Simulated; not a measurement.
`CBS` + `BOC(C)C` → `CC(C)OBS` + `BC`  (redistribution)

Isolated molecules relaxed with PBE0-D4/def2-TZVP; ΔE leaves out vibrations. CCSD(T)/CBS is the MP2 limit (def2-TZVPP, def2-QZVPP) plus CCSD(T) − MP2 in def2-TZVPP, frozen cores. This one scheme is used for every species. DFT in def2-TZVPP. Each species was taken in one conformer, which may not be the lowest.

`CBS`:

```xyz
8

C    -0.369   -0.308   -0.991
B     0.308    0.292    0.277
S    -0.168   -0.291    1.893
H     0.398   -0.731   -1.651
H    -0.838    0.495   -1.571
H    -1.119   -1.077   -0.797
H     1.145    1.142    0.202
H     0.642    0.478    2.638
```

`BOC(C)C`:

Cartesian coordinates in Å:
```
B -2.044 0.590 -0.711
O -1.146 -0.212 -0.130
C 0.238 0.135 -0.025
C 0.595 0.224 1.442
C 1.046 -0.911 -0.761
H -1.705 1.649 -1.173
H -3.177 0.204 -0.747
H 0.380 1.114 -0.500
H 1.649 0.484 1.561
H -0.006 0.985 1.942
H 0.417 -0.735 1.934
H 0.880 -1.897 -0.321
H 2.112 -0.679 -0.700
H 0.762 -0.951 -1.814
```

`CC(C)OBS`:

Cartesian coordinates in Å:
```
C 0.772 -1.410 -0.635
C 0.270 -0.363 0.334
C 1.387 0.443 0.958
O -0.586 0.535 -0.378
B -1.890 0.657 -0.079
S -2.948 1.794 -0.995
H 1.433 -2.115 -0.126
H -0.060 -1.969 -1.068
H 1.330 -0.938 -1.447
H -0.319 -0.846 1.123
H 2.064 -0.210 1.513
H 1.961 0.957 0.184
H 0.988 1.191 1.645
H -2.405 0.025 0.800
H -1.996 2.249 -1.828
```

`BC`:

Cartesian coordinates in Å:
```
B -0.602 0.638 -0.060
C 0.513 -0.430 0.058
H -1.233 0.979 0.900
H -0.904 1.097 -1.126
H 0.984 -0.503 1.040
H -0.029 -1.382 -0.086
H 1.271 -0.399 -0.726
```

| level | ΔE (kJ/mol) | difference from CCSD(T)/CBS |
| --- | --- | --- |
| PBE-D4 | 28.0 | 2.2 |
| ωB97X-V | 23.6 | -2.2 |
| ωB97M-V | 24.6 | -1.2 |
| B2PLYP | 25.7 | -0.1 |
| PBE | 28.3 | 2.5 |
| PBE0 | 26.0 | 0.2 |
| MP2/def2-TZVPP | 25.7 | -0.1 |
| CCSD(T)/def2-TZVPP | 25.9 | 0.1 |
| MP2/def2-QZVPP | 25.7 | -0.1 |
| CCSD/CBS(def2) | 24.6 | -1.2 |
| CCSD(T)/CBS | 25.8 | 0 |

Largest T1 diagnostic among the species: 0.013.

In def2-TZVPP, CCSD(T) changes the Hartree–Fock value by +7.4 kJ/mol (the triples alone add +1.3 kJ/mol) and MP2 changes it by +7.2 kJ/mol.

CCSD(T)/CBS has its own doubt, a few kJ/mol and more with outer-core shells, so smaller differences from it don't rank the levels.

Wall-clock times of runs on species here (7 to 15 atoms): PBE-D4/def2-TZVPP single point (4 runs), 1.5 to 19 s each on 2 to 4 threads, plus one NVIDIA H100 GPU for one of the runs; wB97X-V/def2-TZVPP single point (4 runs), 3.7 to 33 s each on 2 to 4 threads, plus one NVIDIA H100 GPU for one of the runs; PBE0-D4/def2-TZVP relaxation (4 runs), 12 to 46 s each on 2 to 4 threads, plus one NVIDIA H100 GPU for one of the runs; PBE0-D4/def2-TZVP vibrational analysis (3 runs), 38 s to 2.8 min each on 2 to 4 threads. The processor was AMD EPYC 7R13 (where recorded). Some hosts and some GPUs were shared, so the times are rough. The program was a development build.
